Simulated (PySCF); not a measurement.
C₃H₅ClOSi, SMILES Cl[Si@@H]1C=COC1. Atoms are numbered in the order given.

```xyz
11

Cl    -1.9497    -0.7383     0.6601
Si    -0.3650    -0.2808    -0.6252
C      1.2691    -0.9546    -0.1274
C      2.0378     0.0948     0.2453
O      1.6087     1.3691     0.1809
C      0.2788     1.5039    -0.3708
H     -0.8745    -0.5644    -1.9902
H      1.6435    -1.9747    -0.0495
H      3.0607     0.0358     0.6322
H     -0.3200     2.1077     0.3277
H      0.3630     2.0609    -1.3190
```

The structure is a stationary point at B3LYP-D3(BJ)/def2-SVP. The structure was generated by enumeration; whether it is a known compound was not checked. Other conformers were not sampled.

All values below come from PBE/def2-TZVP (PySCF).

ESP charges are fitted to the potential on shells at 1.4 to 2.0 van der Waals radii. Atomic charges (e):

| atom | Löwdin | meta-Löwdin | IAO | ESP fit |
|---|---|---|---|---|
| Cl1 | 0.20 | -0.30 | -0.32 | -0.19 |
| Si2 | -0.01 | 0.73 | 0.88 | … |
| C3 | -0.32 | -0.48 | -0.56 | … |
| C4 | -0.28 | 0.12 | 0.09 | … |
| O5 | 0.26 | -0.28 | -0.29 | -0.21 |
| C6 | -0.38 | -0.26 | -0.36 | -0.17 |
| H7 | -0.02 | -0.09 | -0.11 | -0.07 |
| H8 | 0.14 | 0.14 | 0.17 | … |
| H9 | 0.14 | 0.14 | 0.17 | … |
| H10 | 0.13 | 0.14 | 0.17 | 0.13 |
| H11 | 0.14 | 0.14 | 0.17 | 0.13 |

Task: Complete the blanks. (The exact figures need the calculation; the answer reports its results.)

Result: 
- Si2, ESP fit: 0.39
- C3, ESP fit: -0.44
- C4, ESP fit: 0.12
- H8, ESP fit: 0.19
- H9, ESP fit: 0.12

Task: Give the Mayer and Wiberg (Löwdin basis) orders of the bonds. (Estimate from the structure and the level; the computed values follow.)

Result: 
| bond | Mayer | Wiberg |
|---|---|---|
| Cl1–Si2 | 1.16 | 1.77 |
| Si2–C3 | 1.06 | 1.18 |
| C3–C4 | 1.72 | 1.96 |
| C4–O5 | 1.18 | 1.69 |
| Si2–C6 | 0.98 | 1.07 |
| O5–C6 | 0.93 | 1.35 |
| Si2–H7 | 0.92 | 0.90 |
| C3–H8 | 0.93 | 0.85 |
| C4–H9 | 0.95 | 0.85 |
| C6–H10 | 0.94 | 0.89 |
| C6–H11 | 0.93 | 0.88 |
